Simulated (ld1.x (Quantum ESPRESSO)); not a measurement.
## How hard is this Ta (Z = 73) PAW potential?

tantalum, PAW, made with ld1.x (Quantum ESPRESSO) 7.5 (LDA (PZ), scalar-relativistic). Core [Xe], reference 4f14 5d3 6s1.5 6p0 (charge +0.5). Waves: 6s (bound): rcut 2.50, rcutus 3.10 bohr; 6s channel at -0.15 Ry: rcut 2.50, rcutus 3.10 bohr; 6p (bound, empty): rcut 2.60, rcutus 3.45 bohr; 6p channel at 1.8 Ry: rcut 2.60, rcutus 3.45 bohr; 5d (bound): rcut 2.45, rcutus 2.70 bohr; 5d channel at 0.2 Ry: rcut 2.45, rcutus 2.70 bohr; 4f (bound): rcut 0.50, rcutus 0.65 bohr; 4f channel at -0.55 Ry: rcut 0.50, rcutus 0.65 bohr. Local part: all-electron potential smoothed inside 3.30 bohr (lloc = -1). Core correction: Bessel-smoothed model core inside 0.40 bohr. Augmentation charge: BESSEL, radius 0.55 bohr.

The pseudo-atom Hamiltonian at the reference potential is diagonalised in spherical Bessel functions j_l(qr) that vanish at 20 bohr, with q² up to the cutoff. All-electron valence levels (Ry): 6s -0.6375, 6p -0.2959, 5d -0.5248, 4f -2.0887.

Task: How do the lowest levels (Ry) of each channel move with the cutoff, and are there ghosts?

Result:

```
cutoff (Ry)     s #1     p #1     p #2     d #1     d #2     f #1  Σ f·Δε (mRy)
          8  -0.6375  -0.2959  -0.0416  -0.4918  -0.0345   0.0295       29676.1
         25  -0.6375  -0.2959  -0.0416  -0.5248  -0.0377   0.0295       29576.2
         50  -0.6375  -0.2959  -0.0416  -0.5248  -0.0377   0.0295       29576.0
        100  -0.6375  -0.2959  -0.0416  -0.5248  -0.0377   0.0295       29575.7
        180  -0.6375  -0.2959  -0.0416  -0.5248  -0.0377  -0.6393       20212.5
        400  -0.6375  -0.2959  -0.0416  -0.5248  -0.0377  -2.0831           0.0
```

Result: no extra level below or beside the all-electron valence levels (s, p, d, f tested); 10 mRy is reached at over 300 Ry and 1 mRy at over 300 Ry.

Test run stopped at test 6 of 9 (negative rho).

Timing: the run behind this needed 3.8 s on one thread (processor not recorded).
